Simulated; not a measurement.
Calculated with an electronic-structure code (gas phase, PBE0-D4/def2-TZVP geometries, no zero-point term in ΔE). CCSD(T)/CBS adds triple-zeta CCSD(T) − MP2 to the extrapolated MP2 energy (def2 sets, frozen cores). This one scheme is used for every species. Functionals use def2-TZVPP. HSE06 is defined as in plane-wave codes. Each species was taken in one conformer, which may not be the lowest.

Consider the cleavage of the Al–Si bond: `C[Si](C)(C)[AlH2]` + `N=CO` → `N=C[O][AlH2]` + trimethylsilane.

```
          level  ΔE (kJ/mol)  difference from CCSD(T)/CBS
      revPBE-D4       -113.6                         23.1
     r2SCAN0-D4       -133.7                          3.0
        ωB97X-V       -133.9                          2.8
        ωB97M-V       -140.1                         -3.4
         B2PLYP       -144.0                         -7.3
            PBE       -115.1                         21.6
         r2SCAN       -134.2                          2.5
           PBE0       -119.7                         17.0
        r2SCANh       -134.5                          2.2
          HSE06       -119.3                         17.4
        LC-ωPBE       -129.2                          7.5
    HF/def2-SVP       -149.8                        -13.1
   MP2/def2-SVP       -141.8                         -5.1
CCSD/def2-TZVPP       -139.2                         -2.5
  HF/def2-QZVPP       -157.3                        -20.6
 CCSD/CBS(def2)       -139.4                         -2.7
    CCSD(T)/CBS       -136.7                            0
```

Largest T1 diagnostic among the species: 0.015.

In def2-TZVPP, CCSD(T) changes the Hartree–Fock value by +18.4 kJ/mol (the triples alone add +2.7 kJ/mol) and MP2 changes it by +11.2 kJ/mol. From PBE to PBE0 (25 % exact exchange), in def2-TZVPP and without D4, ΔE moves by −4.6 kJ/mol.

CCSD(T)/CBS has its own doubt, a few kJ/mol and more with outer-core shells, so smaller differences from it don't rank the levels.

Wall times of runs on species here (6 to 16 atoms): LC-wPBE/def2-TZVPP single point (3 runs), 0.9 to 4.8 s each on 2 to 4 threads; PBE0-D4/def2-TZVPP single point (4 runs), 0.85 to 6 s each on 2 to 4 threads; r2SCAN0-D4/def2-TZVPP single point (4 runs), 1.6 to 9 s each on 2 to 4 threads; wB97M-V/def2-TZVPP single point (4 runs), 3.4 to 21 s each on 2 to 4 threads; MP2/def2-QZVPP single point (3 runs), 16 to 55 s each on 2 to 4 threads; CCSD(T)/def2-QZVPP single point, 9.2 min on 2 threads. They ran on Arm Neoverse V1 or Arm Neoverse V2 (where recorded). Some hosts were shared, so the times are rough. The program was a development build.
